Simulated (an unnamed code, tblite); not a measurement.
Cost and result up the ladder for Bi₈O₁₇H₁₀ (35 atoms). Total charge 0; singlet. Geometry: PBE-D4/def2-SVP.

```xyz
35

Bi    1.3254   -0.9905   -0.9595
Bi   -0.2517    1.8944    1.6857
Bi   -2.3865   -0.7522   -0.5640
Bi    1.5101   -1.0505    3.0090
Bi   -0.6277    2.1967   -2.2980
Bi    3.5792    1.7244    0.6543
Bi   -0.4286   -3.4807    0.8519
Bi   -2.1461   -0.9648    2.8108
O     1.0476   -0.9635   -3.2217
O     1.3402   -2.2337    1.2123
O     2.5648   -2.7066   -1.2740
O    -0.6027   -2.2918   -0.9236
O    -2.3057   -2.4964    1.2573
O    -0.3221   -2.7188    3.2370
O    -1.1167    0.0630   -2.4355
O     3.2135    0.8459   -1.2387
O     1.4178    1.6590   -2.9280
O    -3.6528   -0.0363    1.4109
O    -2.5944    1.6741   -0.9225
O    -0.2189    0.1409    3.4387
O    -0.9299   -0.1346    0.9620
O     2.4114    3.4554    0.5258
O     2.0475    0.5842    1.6480
O     0.2290    2.3823   -0.3952
O    -2.4027    2.3572    1.6979
H     1.3035   -1.8229   -3.6086
H     2.7180   -2.9929   -0.3494
H    -0.4843   -3.2918    4.0130
H    -0.3828   -0.4929   -2.9127
H     2.5540    1.3515   -1.8631
H     1.4138    0.7606   -3.3663
H    -3.3999    0.9342    1.5266
H    -3.4421    1.8543   -1.3756
H     1.5956    3.1867   -0.0177
H    -2.5758    2.3563    0.7127
```

The unnamed code on 2 threads of AMD EPYC 7R13 on a shared host and a share (18 GiB) of an NVIDIA H100 80GB HBM3; xTB runs through tblite. Times are rough, summed over both states, and most runs start from the orbitals of an earlier one. PBE0-D4/def2-SVP serves as the yardstick here, not as an exact answer. The other state is a triplet.

In the def2 sets Bi takes a core potential; there is no spin–orbit coupling. The xTB rows come from tblite. Single mean-field runs in def2-SVP are fitted with def2-universal-jkfit. HOMO above LUMO, or a gap near zero within one spin, warns that the state may not be the lowest or that an electron is smeared out.

xTB has no spin-polarisation term.

```
                         level  functions  wall time
                      GFN2-xTB        110          –
                      GFN1-xTB        120          –
 PBE-D4/def2-SVP (with forces)        496       40 s
PBE0-D4/def2-SVP (with forces)        496       56 s
```

Q: Estimate what each level gives for the vertical triplet (eV).

A: 
```csv
level,vertical triplet (eV),difference from PBE0-D4/def2-SVP (eV),remarks
GFN2-xTB,4.67,0.70,–
GFN1-xTB,5.27,1.30,–
PBE-D4/def2-SVP (with forces),3.32,-0.65,gap within one spin near zero (triplet)
PBE0-D4/def2-SVP (with forces),3.97,0.00,–
```
